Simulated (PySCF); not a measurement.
C4H10N, SMILES [CH2]C(C)(C)N, multiplicity 2. Geometry optimised at B3LYP-D3(BJ)/def2-SVP. The isomer is the one that the SMILES or the coordinates give; other isomers of the formula were not compared. Other conformers were not sampled.

Computed equilibrium geometry at B3LYP-D3(BJ)/def2-SVP (PySCF confirms it by a frequency run) as a Z-matrix, and its point group (one conformer of several):
point group Cs.
```
C
N 1 1.4886
H 2 1.0224 1 109.35
H 2 1.0224 3 105.63 1 117.58
C 1 1.5002 2 110.06 3 57.61
H 5 1.0946 1 120.11 2 -81.69
H 5 1.0946 6 117.74 1 -163.77
C 1 1.5333 2 107.18 3 -63.15
H 8 1.1004 1 110.19 2 -56.57
H 8 1.1005 9 109.12 1 121.98
H 8 1.1029 9 108.03 10 116.91
C 1 1.5333 2 107.18 3 178.37
H 12 1.1004 1 110.19 2 56.57
H 12 1.1005 13 109.12 1 -121.98
H 12 1.1029 13 108.03 14 -116.91
```
Charge 0, spin multiplicity 2.
